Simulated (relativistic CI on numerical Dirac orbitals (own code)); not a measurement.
Slater and spin-orbit integrals, Es VI

These numbers are calculated, not measured: Dirac-Coulomb-Breit CI, separate exchange-only KLI orbitals for each configuration, model QED, valence Slater integrals scaled by 0.85, P86 correlation energy added to each configuration (own radial code, finite nucleus).

Slater integrals F^k, G^k are unscaled and averaged over j, outside the closed core [Xe] 4f14 5d10 6s2; ζ comes from projecting the Hamiltonian with its Breit term on Σ l·s of the shell.

- 5f8 6p6: F^2(5f,5f) = 98054, F^4(5f,5f) = 64595, F^6(5f,5f) = 47636, ζ(5f) = 4422.7 cm⁻¹; <r>(5f) = 1.024, <r^2>(5f) = 1.236 (bohr units).
- 5f9 6p5: F^2(5f,5f) = 96499, F^4(5f,5f) = 63460, F^6(5f,5f) = 46754, ζ(5f) = 4187.6, F^2(5f,6p) = 66693, G^2(5f,6p) = 41554, G^4(5f,6p) = 31329, ζ(6p) = 90441 cm⁻¹; <r>(5f) = 1.038, <r^2>(5f) = 1.274, <r>(6p) = 1.488, <r^2>(6p) = 2.48 (bohr units).
- 5f7 6p6 7s: F^2(5f,5f) = 100860, F^4(5f,5f) = 66668, F^6(5f,5f) = 49253, ζ(5f) = 4651.4, G^3(5f,7s) = 6130.1 cm⁻¹; <r>(5f) = 0.9993, <r^2>(5f) = 1.171, <r>(7s) = 2.577, <r^2>(7s) = 7.337 (bohr units).

Averages of the first 4 configurations, taken without configuration mixing, which lowers the lowest level and can move excited configurations by several eV; other configurations of the list can lie among them:

```json
{"Configuration": "5f8 6p6", "Parity": "even", "States": "3003", "Average energy above the lowest level (eV)": "9.0"}
{"Configuration": "5f9 6p5", "Parity": "even", "States": "12012", "Average energy above the lowest level (eV)": "26.9"}
{"Configuration": "5f7 6p6 7s", "Parity": "odd", "States": "6864", "Average energy above the lowest level (eV)": "35.0"}
{"Configuration": "5f7 6p6 8s", "Parity": "odd", "States": "6864", "Average energy above the lowest level (eV)": "56.7"}
```

Run time: the run behind this took 2 s (wall time) on one thread (processor not recorded).
